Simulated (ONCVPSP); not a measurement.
# Cutoff test, uranium, ONCV

```
Element                 : U
Generator               : ONCVPSP 4.0.1
Type                    : optimised norm-conserving Vanderbilt (ONCV)
Functional              : PBE
Relativity              : scalar-relativistic
Frozen core             : [Xe] 4f14 5d10
Valence charge          : 14
Reference configuration : 5f2.5 6s2 6p6 6d1.5 7s2
Partial waves           : 6s+7s: rc 2.45 bohr, ncon 4, nbas 8, qcut 4.7 1/bohr, 3 projectors, debl 0.3 Ha; 6p: rc 3.15 bohr, ncon 3, nbas 8, qcut 4.3 1/bohr, 3 projectors, debl 2.9 Ha; 6d: rc 4.00 bohr, ncon 3, nbas 8, qcut 3.3 1/bohr, 2 projectors, debl 1.9 Ha; 5f: rc 1.80 bohr, ncon 4, nbas 8, qcut 9.1 1/bohr, local
Local potential         : the f channel
Core correction         : Teter function fitted to the true core (icmod 2), fcfact 0.4
```

For each optimised wave give the share of its norm inside rc, the residual kinetic energy above qcut (Ha) and the cutoffs (Ha) for errors of 10, 1, 0.1 and 0.01 mHa per electron.

```tsv
wave	norm inside rc	residual KE	10 mHa	1 mHa	0.1 mHa	0.01 mHa
6s	0.970	1.3e-05	5.6	8.1	9.6	12.4
7s	0.097	2.3e-05	4.3	7.9	9.9	14.6
s projector 3	0.059	1.8e-05	2.8	7.6	9.7	12.2
6p	0.972	1.2e-08	3.9	5.1	6.3	7.1
p projector 2	0.192	6.0e-06	4.3	5.3	7.1	9.5
p projector 3	0.153	3.6e-03	8.2	11.0	32.9	51.8
6d	0.784	3.5e-06	2.9	3.8	4.6	5.5
d projector 2	0.259	5.0e-04	4.1	5.3	15.2	27.8
5f	0.765	9.7e-06	28.9	33.9	37.7	43.3
```

The occupied waves need 34 Ha and 38 Ha for 1 and 0.1 mHa. Note: ghosts flagged at negative energy: s at -38.0 eV; GHOST(+) flagged for d at 11.4 eV, p at 105.3 eV. A true bound ghost makes a file unfit for plane-wave use.

Run time: the ONCVPSP run behind this took 12 s of wall time on one thread (processor not recorded).
